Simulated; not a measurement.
These are the eigenvalues of the occupied orbitals of an atom or ion with whole-number occupations (eV). All-electron calculation, Dirac Kohn-Sham, PBE, spin-unpolarised, spherical densities, finite nucleus; Fermi nuclear charge, rms radius of each element as measured or else 0.836 A^(1/3) + 0.57 fm. Program: a radial shooting solver on a logarithmic mesh with Libxc functionals.

| orbital | eigenvalue |
|---|---|
| 1s1/2 | -150779.9 |
| 2s1/2 | -30377.32 |
| 2p1/2 | -29494.88 |
| 2p3/2 | -23004.82 |
| 3s1/2 | -8841.685 |
| 3p1/2 | -8427.169 |
| 3p3/2 | -6885.880 |
| 3d3/2 | -6236.727 |
| 3d5/2 | -5944.575 |
| 4s1/2 | -3261.701 |
| 4p1/2 | -3066.299 |
| 4p3/2 | -2633.759 |
| 4d3/2 | -2326.522 |
| 4d5/2 | -2249.244 |
| 4f5/2 | -1847.198 |
| 4f7/2 | -1824.797 |
| 5s1/2 | -1593.314 |
| 5p1/2 | -1505.584 |

Which element is it, and in what charge state? The configuration may be excited. Open shells, if any, fill j = l - 1/2 first.

Answer. Z = 102, nobelium, charge +38: No38+ in [Kr] 4d10 4f14 5s2 5p2. The list shows which subshells hold electrons but not how many an open one holds; the 1s level, -5541.1 hartree, gives Z - s = 105.3 by -(Z - s)^2/2, which with screening and relativity narrows Z to a few neighbours, and the depths of the outer levels then fix element, charge and occupations together.

The calculation behind this needed 0.13 s of wall time on one thread (processor not recorded).
